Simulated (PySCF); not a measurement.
# Ionisation energy of Db⁹⁵⁺ by level of theory

Db⁹⁵⁺ [Ne] → Db⁹⁶⁺ [He] 2s2 2p5 [2p1/2^2 2p3/2^3, M_J = 3/2], as a difference of total energies. All numbers are calculated (PySCF 2.14, the two-component X2C-1e Hamiltonian, in an even-tempered Gaussian basis (16 s from 100 bohr⁻², ratio 2.4; 14 p from 140 bohr⁻², ratio 2.4; 5 d from 460 bohr⁻², ratio 2.6; 4 f from 690 bohr⁻², ratio 2.6)). Correlated levels: nothing frozen; the 26 highest virtual spinors dropped. "Screened" scales the spin-orbit matrix elements by Boettger's factors to mimic the two-electron term; Breit and QED terms are absent.

| method | ionisation energy (eV) |
| --- | --- |
| GHF (spin-free) | 35662.4 |
| GMP2 (spin-free) | 35664.3 |
| GHF (screened spin-orbit) | 33825.4 |
| GMP2 (screened spin-orbit) | 33827.3 |

For this ion Breit and QED terms and the two-electron picture change, all absent here, outweigh the correlation shift from GHF to GMP2.

The spin-free rows lack the spin-orbit shift.

For comparison: 33800 ± 400 eV (theoretical estimate listed by NIST; NIST Atomic Spectra Database, ionization energies).
